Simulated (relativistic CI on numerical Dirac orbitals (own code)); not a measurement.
## Calculated levels, Bh³⁶⁺

These numbers are calculated, not measured: Dirac-Coulomb-Breit CI, separate exchange-only KLI orbitals for each configuration, model QED (radiative potential, 1s self-energy scaled to tabulated hydrogen-like ionisation energies), unscaled Slater integrals (own radial code, finite nucleus).

Configurations in the expansion (outside the closed core [Kr] 4d10 4f14): 5s2 5p6 5d3, 5s2 5p6 5d2 5f, 5s2 5p5 5d4, 5s2 5p6 5d2 5g, 5s2 5p6 5d2 6s, 5s2 5p5 5d3 5f, 5s 5p6 5d4, 5s2 5p6 5d 5f 6s, 5s2 5p6 5d2 6p, 5s2 5p5 5d3 5g, 5s 5p6 5d3 5f, 5s2 5p6 5d 5f 5g, 5s2 5p6 5d 6s 6p, 5s2 5p6 5d2 6d, 5s 5p6 5d3 5g, 5s2 5p6 5d2 7s, 5s2 5p6 5d2 6g, 5s2 5p6 5d2 7d, 5s 5p6 5d3 6s, 5s2 5p6 5d2 8s, 5s2 5p6 5d2 8d, 5s2 5p6 5d 5f2, 5s2 5p6 5f3, 5s2 5p6 5f2 5g, 5s2 5p6 5f2 6s, 5s2 5p5 5d 5f3, 5s2 5p6 5d 6s2, 5s2 5p6 5f 6s2, 5s2 5p6 5g 6s2, 5s2 5p5 5d 5f 6s2, 5s2 5p6 5d 6p2, 5s2 5p6 5f 6p2, 5s2 5p6 5g 6p2, 5s2 5p6 6s 6p2, 5s2 5p5 5d 5f 6p2. Double excitations out of closed p, d and f shells are left out; levels of such configurations are missing from the list, as are those of other unlisted configurations, and high levels can miss mixing partners. These lack a partner that the ground configuration has and come out too high: 5s2 5p6 5d2 6p, 5s2 5p5 5d3 5g, 5s 5p6 5d3 5f, 5s2 5p6 5d2 6d, 5s 5p6 5d3 5g.

The lowest level is 5s2 5p6 5d3 4F_3/2, with 41 % of that term; Hund's rules for 5s2 5p6 5d3 give 4F with J = 3/2, in agreement.

| No. | Configuration | Term | J | E (eV) | % | Lifetime (s) | jj configuration (%) |
| --- | --- | --- | --- | --- | --- | --- | --- |
| 1 | 5s2 5p6 5d3 | 4F | 3/2 | 0.000 | 41 |  | 5d3/2^3 (98) |
| 2 | 5s2 5p6 5d3 | 4F | 5/2 | 27.334 | 80 | 4.16e-06 | 5d3/2^2 5d5/2 (99) |
| 3 | 5s2 5p6 5d3 | 4P | 3/2 | 29.019 | 38 | 5.33e-06 | 5d3/2^2 5d5/2 (99) |
| 4 | 5s2 5p6 5d3 | 2H | 9/2 | 30.639 | 48 |  | 5d3/2^2 5d5/2 (99) |
| 5 | 5s2 5p6 5d3 | 2G | 7/2 | 30.697 | 50 | 1.27e-03 | 5d3/2^2 5d5/2 (98) |
| 6 | 5s2 5p6 5d3 | 4P | 1/2 | 30.785 | 56 | 1.40e-05 | 5d3/2^2 5d5/2 (99) |
| 7 | 5s2 5p6 5d3 | 2D | 5/2 | 38.132 | 48 | 4.64e-05 | 5d3/2^2 5d5/2 (97) |
| 8 | 5s2 5p6 5d3 | 4F | 7/2 | 57.548 | 70 | 2.36e-06 | 5d3/2 5d5/2^2 (99) |
| 9 | 5s2 5p6 5d3 | 4F | 9/2 | 59.189 | 48 | 4.02e-06 | 5d3/2 5d5/2^2 (98) |
| 10 | 5s2 5p6 5d3 | 4P | 3/2 | 60.545 | 40 | 2.11e-06 | 5d3/2 5d5/2^2 (99) |
| 11 | 5s2 5p6 5d3 | 2P | 1/2 | 61.472 | 56 | 3.12e-06 | 5d3/2 5d5/2^2 (99) |
| 12 | 5s2 5p6 5d3 | 4P | 5/2 | 61.549 | 46 | 3.75e-06 | 5d3/2 5d5/2^2 (97) |
| 13 | 5s2 5p6 5d3 | 2H | 11/2 | 62.134 | 99 | 1.03e-05 | 5d3/2 5d5/2^2 (99) |
| 14 | 5s2 5p6 5d3 | 2D | 5/2 | 64.673 | 44 | 6.42e-06 | 5d3/2 5d5/2^2 (98) |
| 15 | 5s2 5p6 5d3 | 2F | 7/2 | 64.714 | 75 | 8.02e-06 | 5d3/2 5d5/2^2 (98) |
| 16 | 5s2 5p6 5d3 | 2D | 3/2 | 71.370 | 83 | 4.18e-06 | 5d3/2 5d5/2^2 (98) |
| 17 | 5s2 5p6 5d3 | 2G | 9/2 | 89.426 | 48 | 2.04e-06 | 5d5/2^3 (99) |
| 18 | 5s2 5p6 5d3 | 2P | 3/2 | 93.457 | 44 | 1.95e-06 | 5d5/2^3 (98) |
| 19 | 5s2 5p6 5d3 | 2D | 5/2 | 96.940 | 58 | 1.66e-06 | 5d5/2^3 (98) |
| 20 | 5s2 5p5 5d4 | 4P° | 3/2 | 151.641 | 20 | 9.40e-11 | 5p3/2^3 5d3/2^4 (96) |
| 21 | 5s2 5p5 5d4 | 4D° | 5/2 | 176.198 | 26 | 9.30e-11 | 5p3/2^3 5d3/2^3 5d5/2 (96) |
| 22 | 5s2 5p5 5d4 | 4P° | 1/2 | 179.340 | 27 | 4.78e-11 | 5p3/2^3 5d3/2^3 5d5/2 (98) |
| 23 | 5s2 5p5 5d4 | 4D° | 7/2 | 179.574 | 24 | 9.49e-11 | 5p3/2^3 5d3/2^3 5d5/2 (95) |
| 24 | 5s2 5p5 5d4 | 4F° | 9/2 | 179.830 | 28 | 1.14e-10 | 5p3/2^3 5d3/2^3 5d5/2 (96) |
| 25 | 5s2 5p5 5d4 | 2D° | 3/2 | 179.957 | 26 | 9.75e-11 | 5p3/2^3 5d3/2^3 5d5/2 (97) |
| 26 | 5s2 5p5 5d4 | 4G° | 11/2 | 181.977 | 31 | 1.75e-10 | 5p3/2^3 5d3/2^3 5d5/2 (98) |
| 27 | 5s2 5p5 5d4 | 2G° | 7/2 | 182.381 | 23 | 7.53e-11 | 5p3/2^3 5d3/2^3 5d5/2 (95) |
| 28 | 5s2 5p5 5d4 | 4F° | 5/2 | 184.139 | 23 | 8.10e-11 | 5p3/2^3 5d3/2^3 5d5/2 (96) |
| 29 | 5s2 5p5 5d4 | 4D° | 3/2 | 185.296 | 22 | 7.60e-11 | 5p3/2^3 5d3/2^3 5d5/2 (93) |
| 30 | 5s2 5p5 5d4 | 4D° | 5/2 | 186.581 | 24 | 6.30e-11 | 5p3/2^3 5d3/2^3 5d5/2 (95) |
| 31 | 5s2 5p5 5d4 | 2G° | 9/2 | 188.012 | 31 | 1.89e-10 | 5p3/2^3 5d3/2^3 5d5/2 (96) |
| 32 | 5s2 5p5 5d4 | 4F° | 7/2 | 188.873 | 25 | 1.28e-10 | 5p3/2^3 5d3/2^3 5d5/2 (96) |
| 33 | 5s2 5p5 5d4 | 2F° | 5/2 | 191.759 | 31 | 2.84e-12 | 5p3/2^3 5d3/2^3 5d5/2 (76) |
| 34 | 5s2 5p5 5d4 | 4D° | 1/2 | 195.592 | 33 | 1.28e-12 | 5p3/2^3 5d3/2^3 5d5/2 (84) |
| 35 | 5s2 5p5 5d4 | 2D° | 3/2 | 195.649 | 32 | 2.09e-12 | 5p3/2^3 5d3/2^3 5d5/2 (74) |
| 36 | 5s2 5p5 5d4 | 6D° | 7/2 | 204.728 | 31 | 6.75e-11 | 5p3/2^3 5d3/2^2 5d5/2^2 (93) |
| 37 | 5s2 5p5 5d4 | 6D° | 9/2 | 205.217 | 30 | 1.56e-10 | 5p3/2^3 5d3/2^2 5d5/2^2 (95) |
| 38 | 5s2 5p5 5d4 | 6D° | 3/2 | 206.687 | 22 | 4.20e-11 | 5p3/2^3 5d3/2^2 5d5/2^2 (94) |
| 39 | 5s2 5p5 5d4 | 4P° | 1/2 | 207.028 | 32 | 1.17e-10 | 5p3/2^3 5d3/2^2 5d5/2^2 (99) |
| 40 | 5s2 5p5 5d4 | 4G° | 11/2 | 207.637 | 32 | 1.63e-10 | 5p3/2^3 5d3/2^2 5d5/2^2 (97) |
| 41 | 5s2 5p5 5d4 | 4F° | 5/2 | 208.476 | 24 | 1.04e-10 | 5p3/2^3 5d3/2^2 5d5/2^2 (96) |
| 42 | 5s2 5p5 5d4 | 4D° | 7/2 | 208.853 | 29 | 4.58e-11 | 5p3/2^3 5d3/2^2 5d5/2^2 (94) |
| 43 | 5s2 5p5 5d4 | 4H° | 13/2 | 209.722 | 45 | 1.10e-10 | 5p3/2^3 5d3/2^2 5d5/2^2 (98) |
| 44 | 5s2 5p5 5d4 | 4D° | 5/2 | 209.768 | 37 | 2.88e-11 | 5p3/2^3 5d3/2^2 5d5/2^2 (87) |
| 45 | 5s2 5p5 5d4 | 4G° | 11/2 | 210.586 | 30 | 2.07e-10 | 5p3/2^3 5d3/2^2 5d5/2^2 (97) |

Energies count from the lowest computed level; ° marks odd parity; lifetimes are radiative, by E1, M1, E2, M2, E3 decay to levels of this space only; some are left blank where a channel outside the calculation adds to the decay or the decay crosses a small, uncertain gap. Filled j subshells are mostly left out of the jj labels.

The mean weight of the leading LS term, summed over parents, in these 45 levels is 40 %, and that of the leading jj configuration (from the same eigenvectors) 96 %, so jj coupling describes them better and the LS labels are nominal.

At this charge energies of transitions that change n are usually good to better than 1 %, and those within a shell (Δn = 0) to a few per cent. Terms inside the open d or f shell come out 10 to 20 % too wide with unscaled integrals.

LS names give the leading component of a level, which can be under half, so a name can repeat, a term be missing and a line seem to break the LS rules.

Run time: the run behind this needed 25 s of wall time on one thread of Arm Neoverse N1. The host was shared with other jobs.
